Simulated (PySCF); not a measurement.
# Shieldings and the share of exact exchange

Molecule: SMILES C(#C)BP, C₂H₄BP.

Bonds (- single, = double, # triple, : aromatic): C1#C2 1.220 Å, C2-B3 1.511 Å, B3-P4 1.880 Å. C1 carries H5; B3 carries H6; P4 carries H7, H8.

GIAO shieldings (ppm, equivalent atoms averaged) in PySCF on the PBE0-D3(BJ)/def2-SVP geometry, basis pcSseg-2, gas phase, non-relativistic:

| functional | exact exchange (%) | σ(C2) | σ(B3) | σ(P4) |
| --- | --- | --- | --- | --- |
| BLYP | 0 | 72.5 | 16.8 | 405.6 |
| BP86 | 0 | 75.8 | 20.3 | 420.0 |
| PBE | 0 | 75.1 | 18.8 | 422.8 |
| PBE0 | 25 | 86.9 | 22.2 | 446.6 |
| mPW1PW91 | 25 | 86.7 | 22.5 | 444.2 |
| BHandHLYP | 50 | 94.8 | 24.8 | 450.7 |
| HF | 100 | 116.0 | 38.4 | 491.9 |

Task: Fit each shielding as a line in the percentage of exact exchange.

Result: σ(C2) = 75.0 + 0.41 x (rms 1.3 ppm); σ(B3) = 18.0 + 0.19 x (rms 1.6 ppm); σ(P4) = 419.1 + 0.74 x (rms 7.1 ppm). The functionals also differ in their semilocal parts, which the line can't hold; Hartree–Fock has no correlation at all.

Task: What does the line predict for B3LYP (20 %), and what does the run give?

Result: σ(C2): 83.2 predicted, 81.9 computed; σ(B3): 21.8 predicted, 19.4 computed; σ(P4): 433.9 predicted, 424.9 computed ppm.

Timing: 7 timed runs behind this (inputs of 8 atoms) took 12 to 32 s of wall time each (median 24 s), on one thread of Arm Neoverse N1 or Arm Neoverse V2 (where recorded). For example: PBE0/pcSseg-2 NMR shielding, 12 s; BLYP/pcSseg-2 NMR shielding, 32 s. The times give a sense of scale, and aren't a controlled comparison. Some hosts were shared with other jobs.
